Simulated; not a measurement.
Values are calculated unless marked as measured or tabulated.
Cf, 98 electrons, occupied as [Rn] 5f10 7s1 7p1 (not the ground configuration). Level of theory: Dirac Kohn-Sham, PBE, spin-unpolarised, spherical densities, finite nucleus; open shells are shared between the two j in proportion to 2j + 1; Fermi nuclear charge, rms radius 5.84 fm (estimated from 0.836 A^(1/3) + 0.57 fm) (a radial shooting solver on a logarithmic mesh with Libxc functionals).

Unscreened Slater integrals over Kohn-Sham orbitals (cm^-1). Large and small components are both included.

F0(7p3/2,7p3/2): 32059
F2(7p3/2,7p3/2): 17166
F0(7p3/2,7p1/2): 34702
G2(7p3/2,7p1/2): 17376
F0(7p3/2,5f7/2): 41912
F2(7p3/2,5f7/2): 4899.8
G2(7p3/2,5f7/2): 1218.9
G4(7p3/2,5f7/2): 1056.3
F0(7p3/2,7s1/2): 37940
G1(7p3/2,7s1/2): 17296
F0(7p1/2,7p1/2): 38418
F0(7p1/2,5f7/2): 49973
G4(7p1/2,5f7/2): 1621.3
F0(7p1/2,7s1/2): 43411
G1(7p1/2,7s1/2): 26495
F0(5f7/2,5f7/2): 165440
F2(5f7/2,5f7/2): 80154
F4(5f7/2,5f7/2): 51784
F6(5f7/2,5f7/2): 37839
F0(5f7/2,7s1/2): 66000
G3(5f7/2,7s1/2): 3805.5
F0(7s1/2,7s1/2): 51758

Cost: the run behind this took 0.2 s on one thread (processor not recorded).
